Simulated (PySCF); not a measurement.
Correlation energy of Al (aluminium, neutral)

[Ne] 3s1 3p1 3d1, one real determinant (an excited configuration). All numbers are calculated (PySCF 2.14, the non-relativistic Hamiltonian (point nucleus), in dyall-av3z (19s12p3d2f, 84 functions)). Frozen: [Ne]; 3 electrons correlated; the 23 highest virtual orbitals of each spin left out.

```csv
level,correlation energy (mhartree)
CCSD,-17.61
(T),-3.22
CCSD(T),-20.83
```

Diagnostics: T1 = 0.047, D1 = 0.1100, largest double amplitude 0.460.

Task: Is a single reference adequate?

Result: Not fully. The real determinant used has ⟨L²⟩ near 8 against 12 for a pure F term, so it mixes terms. The outer electron is Rydberg-like, and this basis confines it to a smaller radius and binds it less than a complete one would. T1 exceeds 0.03, a sign that the reference determinant is poor. A double-excitation amplitude exceeds 0.15, a sign of near-degeneracy.

The reference is one real determinant that mixes LS terms of this configuration.
